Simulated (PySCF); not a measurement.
**[Lu(MeCOO)]2+ at several levels of theory**

Computed with PySCF 2.14.0 (density fitting, no spin-orbit coupling) at the geometry relaxed with r2SCAN:

```xyz
8
[Lu(MeCOO)]2+ (singlet in the valence; each metal's 4f electrons, 14 of them, lie in its core potential, out of spins and levels)
Lu    0.0209    0.0000   -0.4103
O     1.0837    0.0000    1.3384
O    -1.0976    0.0000    1.3099
C    -0.0192    0.0000    2.0542
C    -0.0310    0.0000    3.5045
H    -1.0525    0.0000    3.9033
H     0.5478   -0.8744    3.8638
H     0.5478    0.8744    3.8638
```

```
 level                                                          basis    state  HOMO (eV)  gap (eV)  charge on Lu1 (e)  population of f-type functions on Lu1 (polarisation alone where 4f lies in the core)  dipole about the centre of mass (D)  largest force component (eV/Å)
r2SCAN  Lu lcecp-1-SVP with ECP60, O def2-SVP, C def2-SVP, H def2-SVP  singlet     -18.44      4.74               1.80                                                                                  0.06                                 0.90                            0.01
  PBE0                                                       the same  singlet     -19.71      6.15               1.80                                                                                  0.06                                 1.08                            0.51
  TPSS                                                       the same  singlet     -18.24      4.10               1.75                                                                                  0.06                                 0.64                            0.52
    HF                                                       the same  singlet     -23.29     12.47               2.08                                                                                  0.06                                 2.72                            1.92
revPBE                                                       the same  singlet     -18.13      3.80               1.70                                                                                  0.06                                 0.40                            0.81
```

In the lcecp rows the 4f levels are missing from HOMO and gap, and the state counts the valence alone.

Charges are Mulliken's, which hang on the basis. The relaxation used the grid (50, 194), these runs (75, 302) or, all-electron (x2c bases, spin-free X2C Hamiltonian), (99, 590).

**Question.** What does r2SCAN with Lu lcecp-1-TZVP with ECP60, O def2-TZVP, C def2-TZVP, H def2-TZVP give here?

**Answer.** state singlet, HOMO (eV) -18.32, gap (eV) 4.80, charge on Lu1 (e) 1.99, population of f-type functions on Lu1 (polarisation alone where 4f lies in the core) 0.05, dipole about the centre of mass (D) 0.87, largest force component (eV/Å) 0.47. Time: 24 s on 2 threads of Arm Neoverse V2 (shared host), from free ions and atoms.

In the first row's basis the gap widens with exact exchange: 3.8 to 4.7 eV for revPBE, TPSS, r2SCAN (none); 6.2 eV for PBE0 (a fixed share); 12.5 eV for Hartree–Fock (rising or full at long range).

No frequency check is given that shows the relaxed geometry to be a minimum. An lcecp potential fixes the number of 4f electrons, so in runs with it no electron can move into or out of that shell.
